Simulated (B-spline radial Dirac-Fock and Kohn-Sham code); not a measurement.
**Binding energies of Ac²⁺ at several levels of theory**

System: Ac²⁺ in the configuration 1s2 2s2 2p6 3s2 3p6 3d10 4s2 4p6 4d10 4f14 5s2 5p6 5d10 6s2 6p6 7s1.

The density-functional columns are spherical, spin-unpolarised Dirac-Kohn-Sham results without Breit or QED terms: −ε is minus the orbital energy of the initial state and ΔSCF the difference of two total energies. The reference in the last column comes from ΔSCF Dirac-Fock with Breit, self-energy and vacuum polarisation, finite nucleus, configuration average. All numbers are from a radial finite-basis atomic code, in eV; a selection of levels is shown. The Kohn-Sham columns are given as differences from the reference. For the 1s level of heavy atoms much of the gap between ΔSCF and the reference is the Breit and QED part, -655.2 eV here; for other levels the error of the functional can be larger.

```
     level  PBE −ε − DF  PBE ΔSCF − DF  LDA −ε − DF  LDA ΔSCF − DF  Dirac-Fock
    K (1s)         -3.2         +730.3        -82.8         +647.9    106774.3
   L1 (2s)       -171.8          -31.7       -184.5          -44.0     19875.0
L2 (2p1/2)       -110.4          +72.7       -116.7          +66.6     19104.7
L3 (2p3/2)       -148.1           -3.0       -151.0           -5.7     15893.0
   M1 (3s)       -109.0          -65.6       -112.4          -68.8      5032.0
M2 (3p1/2)        -87.8          -40.7        -89.2          -42.1      4685.4
M3 (3p3/2)        -89.5          -48.6        -90.1          -49.1      3945.2
M4 (3d3/2)        -66.0          -16.7        -65.8          -16.4      3394.3
M5 (3d5/2)        -68.6          -21.4        -68.3          -21.1      3243.8
   N1 (4s)        -65.2          -44.8        -66.9          -46.5      1298.7
N2 (4p1/2)        -56.1          -35.6        -56.9          -36.4      1143.8
N3 (4p3/2)        -54.9          -36.0        -55.8          -36.9       952.6
N4 (4d3/2)        -41.2          -22.3        -41.3          -22.4       703.4
N5 (4d5/2)        -41.0          -22.5        -41.2          -22.7       668.0
N6 (4f5/2)        -20.7           -1.9        -20.4           -1.5       339.2
N7 (4f7/2)        -21.0           -2.4        -20.7           -2.0       330.7
   O1 (5s)        -25.8          -14.8        -25.6          -14.6       301.2
O2 (5p1/2)        -20.3           -9.6        -20.0           -9.3       240.8
O3 (5p3/2)        -20.4          -10.6        -20.4          -10.5       198.3
O4 (5d3/2)         -9.3           -0.3         -9.1           -0.1       106.8
O5 (5d5/2)         -9.3           -0.5         -9.1           -0.3       100.6
P2 (6p1/2)         -4.8           +0.8         -4.5           +1.1       43.68
P3 (6p3/2)         -4.4           +0.7         -4.2           +1.0       36.37
   Q1 (7s)         -2.0           +0.9         -1.7           +1.1       16.60
```

For the outermost level NIST gives 17.436 ± 0.006 eV (semi-empirical); the differences from it are PBE −ε -2.80, PBE ΔSCF +0.05, LDA −ε -2.51, LDA ΔSCF +0.29, Dirac-Fock -0.84 eV.

Values without a named source are computed, but for edge energies of neutral atoms, which are taken from tables.

One of the runs behind this took 17 s on one thread of Intel Xeon Platinum 8488C (Sapphire Rapids). The host was shared with other jobs, which can slow a run.
